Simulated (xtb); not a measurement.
C4H4S, charge +1, doublet, at a GFN2-xTB geometry (a state made from the parent by changing its charge; the spin is typed, not shown lowest), atoms displaced at random by about 0.06 Å a coordinate; xtb 6.7.1 with GFN2-xTB.

Starting point, a job that works:

The xtb input:
```
$ xtb mol.xyz --gfn 2 --chrg 1 --uhf 1 --ohess --json

# file mol.xyz
9

C      0.36808985    -1.39825527     0.04011510
C     -0.98640175    -1.12141159     0.17691007
C     -1.16919387     0.16058215     0.04122708
S      0.28011269     1.13109834    -0.19746903
C      1.12574871    -0.31380619     0.01019956
H      0.73920773    -2.33407065     0.26017126
H     -1.70215621    -1.74439047     0.37041148
H     -2.14979166     0.84615049     0.17832884
H      2.35448953    -0.23757166    -0.18285398
```

It converges to -13.30935 Eh.

Edit:
```diff
-$ xtb mol.xyz --gfn 2 --chrg 1 --uhf 1 --ohess --json
+$ xtb mol.xyz --gfn 3 --chrg 1 --uhf 1 --ohess --json
```

Q: What happens when this is run?

A: --gfn 3 names no method. The program accepts it and gives the same energy as the correct input, -13.30935 Eh, so here the slip does no harm.

Edit:
```diff
-$ xtb mol.xyz --gfn 2 --chrg 1 --uhf 1 --ohess --json
+$ xtb mol.xyz --gfn 2 --chrg 1 --uhf 1 --ohess --charge=0 --json
```

Q: Predict the outcome of the edited job.

A: An option is misspelt. The program ignores the option; the run is otherwise unchanged.

Edit:
```diff
-$ xtb mol.xyz --gfn 2 --chrg 1 --uhf 1 --ohess --json
+$ xtb mol.xyz --gfn 2 --chrg 1 --uhf 1 --ohess --alpb df --json
```

Q: Predict the outcome of the edited job.

A: The solvent name is misspelt. The program stops before any SCF cycle: `-1- solv_model_loadInternalParam: solvent: 'df' is not parametrized`.
